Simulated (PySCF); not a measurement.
Cost against size for one kind of job: PySCF, delta-SCF UKS PBE, pcX-2 on the ionised atom, pcseg-1 elsewhere, spin-free X2C. Hardware: an Arm Neoverse V1 with one thread, shared host. The host was shared with other jobs, so the times are rough. Peak memory is the resident size of the whole Python process, interpreter and libraries included.

```json
{"species (SMILES)": "F[SiH2]SC[SiH3]", "atoms": "12", "electrons": "66", "basis functions": "159", "SCF cycles": "115", "core holes": "8", "wall time": "?", "peak memory": "?"}
{"species (SMILES)": "F[C@@H]1C[C@@H](F)[SiH2]1", "atoms": "12", "electrons": "56", "basis functions": "160", "SCF cycles": "75", "core holes": "5", "wall time": "?", "peak memory": "?"}
{"species (SMILES)": "FC(F)[C@H]1C[SiH2]1", "atoms": "12", "electrons": "56", "basis functions": "160", "SCF cycles": "108", "core holes": "7", "wall time": "?", "peak memory": "?"}
{"species (SMILES)": "C=C(B(F)F)B(Cl)Cl", "atoms": "10", "electrons": "76", "basis functions": "172", "SCF cycles": "120", "core holes": "7", "wall time": "26 s", "peak memory": "0.67 GiB"}
{"species (SMILES)": "[PH2][GeH2][CH2]CCl", "atoms": "13", "electrons": "84", "basis functions": "173", "SCF cycles": "92", "core holes": "6", "wall time": "31 s", "peak memory": "0.67 GiB"}
```

**Question.** Estimate the withheld figures.

**Answer.** `F[SiH2]SC[SiH3]`: 27 s, 0.54 GiB; `F[C@@H]1C[C@@H](F)[SiH2]1`: 22 s, 0.59 GiB; `FC(F)[C@H]1C[SiH2]1`: 27 s, 0.58 GiB.
